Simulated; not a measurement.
A set of 12 reactions (ligand exchange), with CCSD(T)/CBS values in kJ/mol:

```json
{"reaction": "`[OH][Sn]([OH])([OH])[Br]` + HCl → `[OH][Sn]([OH])([OH])[Cl]` + HBr", "ΔE": "16.0"}
{"reaction": "`C=N[SiH2][SiH2]O` + CH₃OH → `CO[SiH2][SiH2]O` + `C=N`", "ΔE": "-46.2"}
{"reaction": "`C[SiH](O)Br` + HCl → `C[SiH](Cl)Br` + H₂O", "ΔE": "-0.7"}
{"reaction": "`C#[C][Zr]([OH])([OH])[F]` + HCl → `C#[C][Zr]([OH])([F])[Cl]` + H₂O", "ΔE": "-31.9"}
{"reaction": "`CBC1=CB1` + NH₃ → `CBN` + `B1C=C1`", "ΔE": "-86.1"}
{"reaction": "`C[SiH2][SiH2]O` + `BN[SiH](C)C` → `BN([SiH2]C)[SiH](C)C` + `O[SiH3]`", "ΔE": "-59.7"}
{"reaction": "`C[O][Ge][SH]` + HCl → `C[O][Ge][Cl]` + H₂S", "ΔE": "-41.3"}
{"reaction": "`C#[C][GeH2][NH2]` + `C=N` → `C=[N][GeH2][NH2]` + `C#C`", "ΔE": "12.5"}
{"reaction": "`OCCO[SiH3]` + `[OH][Ga]([Cl])[Cl]` → `[SiH3][O][Ga]([Cl])[Cl]` + `OCCO`", "ΔE": "-8.9"}
{"reaction": "`CN(C)[Si]F` + HBr → `F[Si]Br` + `CNC`", "ΔE": "-6.4"}
{"reaction": "`[F][Al]([SH])[SH]` + CH₃OH → `C[O][Al]([SH])[SH]` + H–F", "ΔE": "47.0"}
{"reaction": "`[AlH2][SH]` + `N=C=CO` → `N=C=C[O][AlH2]` + H₂S", "ΔE": "-22.4"}
```

Program: an electronic-structure code. Geometries: PBE0-D4/def2-TZVP. ΔE: electronic, gas phase. CBS: MP2 limit from def2 TZ/QZ plus the TZ coupled-cluster correction, frozen cores. This one scheme is used for every species. DFT in def2-TZVPP. B3LYP here is the variant with VWN-RPA as its local correlation; programs differ in this. Elements past krypton have def2 core potentials. For Br, Ga, Ge, Sn, Zr outer-core shells are correlated without core-valence functions, which leaves a few kJ/mol of doubt a bond. Scalar relativity is left out up to krypton. Each species was taken in one conformer, which may not be the lowest.

Q: Give the mean, mean absolute and largest difference (level minus CCSD(T)/CBS, kJ/mol) for: PBE-D4, r2SCAN-D4, PBE0-D4, B3LYP-D4, ωB97X-V, ωB97M-V, PBE, HF/def2-TZVPP, MP2/def2-TZVPP, CCSD/def2-TZVPP, CCSD(T)/def2-TZVPP, HF/def2-QZVPP, MP2/def2-QZVPP, HF/CBS(def2). (Best estimate.)

A: Computed: 
```tsv
level	mean	mean absolute	largest
PBE-D4	4.1	5.9	24.0
r2SCAN-D4	2.2	3.2	11.1
PBE0-D4	2.3	4.3	16.4
B3LYP-D4	0.2	2.5	-5.4
ωB97X-V	0.6	2.6	5.7
ωB97M-V	-0.3	2.3	-4.2
PBE	4.7	7.1	32.2
HF/def2-TZVPP	-3.6	7.3	-13.6
MP2/def2-TZVPP	-0.5	2.5	-9.8
CCSD/def2-TZVPP	0.2	3.0	7.4
CCSD(T)/def2-TZVPP	0.7	2.5	6.0
HF/def2-QZVPP	-3.9	7.8	-14.0
MP2/def2-QZVPP	-1.0	2.1	-10.2
HF/CBS(def2)	-4.0	7.9	-14.1
```

The largest T1 diagnostic in the set is 0.017, for `C#[C][Zr]([OH])([OH])[F]` (customary mark 0.02).

CCSD(T)/CBS is a level of theory with its own doubt, and the functionals carry their triple-zeta basis error, so these figures describe this set and don't rank the functionals.

Wall-clock times of runs on species here (2 to 21 atoms): PBE-D4/def2-TZVPP single point (40 runs), 0.2 to 9.5 s each on 2 to 4 threads, plus one NVIDIA H100 GPU for 2 of the runs; B97M-V/def2-TZVPP single point (35 runs), 0.45 to 20 s each on 2 to 4 threads, plus one NVIDIA H100 GPU for one of the runs; CCSD(T)/def2-QZVPP single point (13 runs), 0.75 s to 4.5 min each on 2 to 4 threads, plus one NVIDIA H100 GPU for one of the runs; PBE0-D4/def2-TZVP vibrational analysis (34 runs), 0.8 s to 6.4 min each on 2 to 4 threads. They ran on various AMD EPYC, Arm Neoverse and Intel Xeon processors (where recorded). Some hosts and some GPUs were shared, so the times are rough. The program was a development build.
